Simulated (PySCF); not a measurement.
Molecule: `N#C[Si@H](N)[SiH3]`, CH₆N₂Si₂.

Mapped SMILES: `[N:1]#[C:2][Si@H:3]([NH2:4])[SiH3:5]`; H(Xn) means a hydrogen on atom n.

Geometry PBE0-D3(BJ)/def2-SVP throughout; GIAO in PySCF 2.14.0 with density-fitted response routines, gas phase, one conformer, non-relativistic; equivalent atoms averaged; basis pcSseg-2.

Question: How do the shifts δ (against NH3, TMS at the same level) depend on the functional? (ppm; last column core-seconds on shared hosts with different chips, so compare them loosely; the GGAs took longer than the global hybrids here, which isn't the general rule, and the cause wasn't traced)

Answer: 
| functional | kind | N1 | N4 | C2 | Si3 | Si5 | H(Si3) | H(Si5) | H(N4) | core-s |
| --- | --- | --- | --- | --- | --- | --- | --- | --- | --- | --- |
| HF | Hartree–Fock | 370.7 | 5.7 | 136.8 | -55.9 | -89.0 | 4.45 | 3.52 | 0.97 | 14 |
| LDA | LDA | 370.3 | 22.3 | 134.0 | -67.2 | -116.7 | 5.45 | 3.89 | 0.63 | 27 |
| PBE | GGA | 355.7 | 19.0 | 128.7 | -65.8 | -108.8 | 5.18 | 3.74 | 0.59 | 32 |
| BLYP | GGA | 353.4 | 19.9 | 127.3 | -67.7 | -107.1 | 5.05 | 3.68 | 0.59 | 32 |
| BP86 | GGA | 352.9 | 17.4 | 127.8 | -65.7 | -107.2 | 5.17 | 3.75 | 0.59 | 33 |
| OPBE | GGA | 344.6 | 15.8 | 125.7 | -61.0 | -102.2 | 5.09 | 3.70 | 0.61 | 34 |
| KT2 | GGA | 334.4 | 17.8 | 119.7 | -62.5 | -105.4 | 5.19 | 3.71 | 0.66 | 34 |
| KT3 | GGA | 330.4 | 16.7 | 119.1 | -61.2 | -99.5 | 4.94 | 3.58 | 0.66 | 34 |
| B97-D | GGA | 341.2 | 15.9 | 124.5 | -64.6 | -101.8 | 4.97 | 3.63 | 0.61 | 32 |
| B3LYP | global hybrid | 358.5 | 16.2 | 130.9 | -64.1 | -103.0 | 4.90 | 3.64 | 0.68 | 24 |
| PBE0 | global hybrid | 360.9 | 14.3 | 132.6 | -61.6 | -103.5 | 4.98 | 3.69 | 0.69 | 25 |
| mPW1PW91 | global hybrid | 360.8 | 13.8 | 132.5 | -61.4 | -102.3 | 4.94 | 3.67 | 0.70 | 25 |
| WP04 | global hybrid | 345.7 | 9.9 | 128.7 | -60.2 | -87.0 | 4.28 | 3.23 | 0.77 | 28 |
| B97-2 | global hybrid | 351.2 | 12.9 | 129.6 | -61.2 | -99.9 | 4.87 | 3.62 | 0.68 | 29 |
| BHandHLYP | global hybrid | 364.5 | 12.0 | 134.6 | -60.1 | -97.3 | 4.69 | 3.57 | 0.81 | 28 |
| CAM-B3LYP | range-separated hybrid | 360.9 | 15.4 | 134.5 | -62.1 | -103.2 | 4.84 | 3.63 | 0.72 | 40 |
| wB97X-D | range-separated hybrid | 359.5 | 12.8 | 133.6 | -60.9 | -102.3 | 4.87 | 3.67 | 0.73 | 44 |
| LC-wPBE | range-separated hybrid | 360.3 | 10.9 | 138.8 | -58.2 | -101.7 | 4.79 | 3.62 | 0.70 | 46 |

Question: Which nucleus moves most, in ppm?

Answer: N1 (nitrile nitrogen): from 330.4 ppm with KT3 to 370.7 ppm with HF. The smallest spread is 0.38 ppm, at H(N4). Proton shifts span only some 12 ppm, so a few tenths of a ppm matter as much there as several ppm in carbon.
